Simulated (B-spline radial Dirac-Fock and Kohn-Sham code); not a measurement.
# Bh⁸¹⁺: scattering cross sections and density moments

System: the Bh⁸¹⁺ ion in the configuration [Ar] 3d8 (predicted ground configuration).

The run's input, task.json:

```json
{"items": [{
  "Z": 107,
  "q": 81,
  "cfg": [[1, 0, 2], [2, 0, 2], [2, 1, 6], [3, 0, 2], [3, 1, 6], [3, 2, 8]],
  "A": 270,
  "rrms": 5.9733,
  "do": ["scatter"],
  "s": [0.0, 0.05, 0.1, 0.15, 0.2, 0.25, 0.3, 0.35, 0.4, 0.45, 0.5, 0.6, 0.7, 0.8, 0.9, 1.0, 1.1, 1.2, 1.4, 1.6, 1.8, 2.0, 2.5, 3.0, 3.5, 4.0, 5.0, 6.0],
  "pz": [0, 0.1, 0.2, 0.3, 0.4, 0.5, 0.6, 0.8, 1.0, 1.2, 1.4, 1.6, 1.8, 2.0, 2.5, 3.0, 4.0, 5.0, 7.0, 10.0, 15.0, 20.0, 30.0, 40.0, 60.0, 100.0],
  "hv_scatter": [2000, 5000, 20000, 30000, 100000, 200000, 500000, 1000000]
}]}
```

Launch: `python xray_run.py task.json out`

Method: configuration-average Dirac-Fock orbitals. Computed with a radial finite-basis atomic code.

| Item | Value |
| --- | --- |
| Sum of ⟨r⟩ | 2.174 bohr |
| Sum of ⟨r²⟩ | 0.2574 bohr² |
| Sum of ⟨1/r⟩ | 814.65 per bohr |
| Langevin diamagnetic susceptibility | -0.204 × 10⁻⁶ cm³/mol |
| Lamb shielding (α²/3)Σ⟨1/r⟩ | 14460 ppm |

Coherent scattering is the Thomson cross section weighted by f₀², without anomalous dispersion; incoherent scattering is Klein-Nishina weighted by S. The Lamb formula is the non-relativistic shielding expression. Electron correlation is left out. A dash stands where the photon energy is too low for the impulse approximation behind that column.

```csv
hν (keV),coherent (b),incoherent (b),incoherent per electron (b)
2,448.9,–,–
5,444.4,–,–
20,376.3,–,–
30,310.1,–,–
100,80.36,6.619,0.255
200,28.05,7.656,0.294
500,5.875,6.685,0.257
1000,1.651,5.216,0.201
```

Incoherent scattering overtakes coherent scattering between 200 and 500 keV.
